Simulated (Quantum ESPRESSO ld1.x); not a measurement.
Results of a calculation; reference values are marked as such.
Species: Cf LXXXV. Configuration: [Ne] 3s2 3p2. Code: ld1.x of Quantum ESPRESSO 7.5. Model: scalar-relativistic Kohn-Sham, revPBE, spin-unpolarised, spherical densities, point nucleus.

Unscreened Slater integrals over Kohn-Sham orbitals (hartree). Empty in this configuration: 3d.

\begin{tabular}{lr}
integral & value \\ \hline
F0(3p,3p) & 6.9937 \\
F2(3p,3p) & 3.4647 \\
F0(3p,3s) & 7.0548 \\
G1(3p,3s) & 4.5803 \\
F0(3p,2p) & 9.2673 \\
F2(3p,2p) & 2.4241 \\
G0(3p,2p) & 0.99003 \\
G2(3p,2p) & 1.0969 \\
F0(3p,2s) & 9.1238 \\
G1(3p,2s) & 0.79912 \\
F0(3p,3d) & 7.3006 \\
F2(3p,3d) & 3.4904 \\
G1(3p,3d) & 3.6579 \\
G3(3p,3d) & 2.4745 \\
F0(3s,3s) & 7.1361 \\
F0(3s,2p) & 9.2849 \\
G1(3s,2p) & 1.0112 \\
F0(3s,2s) & 9.2134 \\
G0(3s,2s) & 0.82651 \\
F0(3s,3d) & 7.3965 \\
G2(3s,3d) & 3.0529 \\
F0(2p,2p) & 18.729 \\
F2(2p,2p) & 8.7796 \\
F0(2p,2s) & 18.028 \\
G1(2p,2s) & 10.574 \\
F0(2p,3d) & 9.8899 \\
F2(2p,3d) & 3.0729 \\
G1(2p,3d) & 2.9491 \\
G3(2p,3d) & 1.6989 \\
F0(2s,2s) & 17.663 \\
F0(2s,3d) & 9.8542 \\
G2(2s,3d) & 2.3903 \\
F0(3d,3d) & 7.8616 \\
F2(3d,3d) & 4.0890 \\
F4(3d,3d) & 2.6518 \\
\end{tabular}

Derived for the open shells (J is the average intra-shell exchange parameter used in DFT+U). 3p: J = F2/5 = 0.6929 hartree.

The calculation behind this took 0.69 s of wall time on one thread of Intel Xeon at 2.6 GHz. The host was shared with other jobs, which can slow a run.
